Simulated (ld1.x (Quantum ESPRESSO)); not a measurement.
# B TM: all-electron and pseudo phase curves

```json
{
 "Element": "B",
 "Generator": "ld1.x (Quantum ESPRESSO) 7.5",
 "Type": "norm-conserving Troullier–Martins (Kleinman–Bylander form)",
 "Functional": "PBE",
 "Relativity": "scalar-relativistic",
 "Frozen core": "[He]",
 "Valence charge": "3",
 "Reference configuration": "2s2 2p1",
 "Partial waves": "2s (bound): rc 1.55 bohr; 3d channel at 0.45 Ry: rc 3.75 bohr; 2p (bound): rc 3.90 bohr",
 "Local potential": "the p channel",
 "Core correction": "none"
}
```

The phase is arctan(r·u′/u) with u = r·R(r), unwrapped; energies in Ry, scanned from -3 to 5 Ry. A pole is an energy at which the radial function vanishes at the test radius. The pseudo phase is shifted by a multiple of π to meet the all-electron one at the reference energy, and phase errors are pseudo minus all-electron; the curves can meet again beyond the range given. Levels narrower than the energy grid can be missing from the lists of poles.

Question: For each channel, where are the poles, and over which energies does the pseudopotential scatter like the atom?

Answer:

| channel | radius (bohr) | reference energy (Ry) | poles, all-electron | poles, pseudo | unbroken range about the reference energy with phases within 0.05 rad | phase error 1 Ry above the reference energy (rad) |
| --- | --- | --- | --- | --- | --- | --- |
| s | 4.25 | -0.69 | -0.65, 1.39, 4.59 | -0.65, 1.37, 3.63 | below 0.0 | +0.298 |
| p | 4.25 | -0.27 | -0.17, 1.54, 4.41 | -0.17, 1.97 | below 0.1 | +0.857 |
| d | 4.25 | 0.45 | 1.13, 3.45 | 1.02, 2.42 | below 1.0 | -0.773 |

Phases in the d channel:

| E (Ry) | all-electron | pseudo |
| --- | --- | --- |
| -3.00 | 1.439 | 1.439 |
| -2.76 | 1.433 | 1.433 |
| -2.52 | 1.427 | 1.427 |
| -2.28 | 1.421 | 1.420 |
| -2.04 | 1.413 | 1.413 |
| -1.80 | 1.404 | 1.403 |
| -1.56 | 1.393 | 1.392 |
| -1.32 | 1.379 | 1.378 |
| -1.08 | 1.362 | 1.361 |
| -0.84 | 1.340 | 1.338 |
| -0.60 | 1.308 | 1.307 |
| -0.36 | 1.262 | 1.259 |
| -0.12 | 1.180 | 1.176 |
| 0.12 | 1.001 | 0.996 |
| 0.36 | 0.369 | 0.367 |
| 0.60 | -0.972 | -0.981 |
| 0.84 | -1.394 | -1.421 |
| 1.08 | -1.548 | -1.616 |
| 1.32 | -1.646 | -1.884 |
| 1.56 | -1.747 | -3.814 |
| 1.80 | -1.916 | -4.500 |
| 2.04 | -2.506 | -4.626 |
| 2.28 | -4.037 | -4.688 |
| 2.52 | -4.442 | -4.729 |
| 2.76 | -4.571 | -4.765 |
| 3.00 | -4.637 | -4.799 |
| 3.24 | -4.681 | -4.838 |
| 3.48 | -4.716 | -4.887 |
| 3.72 | -4.748 | -4.962 |
| 3.96 | -4.782 | -5.101 |
| 4.20 | -4.823 | -5.471 |
| 4.44 | -4.884 | -6.591 |
| 4.68 | -5.003 | -7.335 |
| 4.92 | -5.387 | -7.561 |

The run behind this took 0.95 s on one thread (processor not recorded).
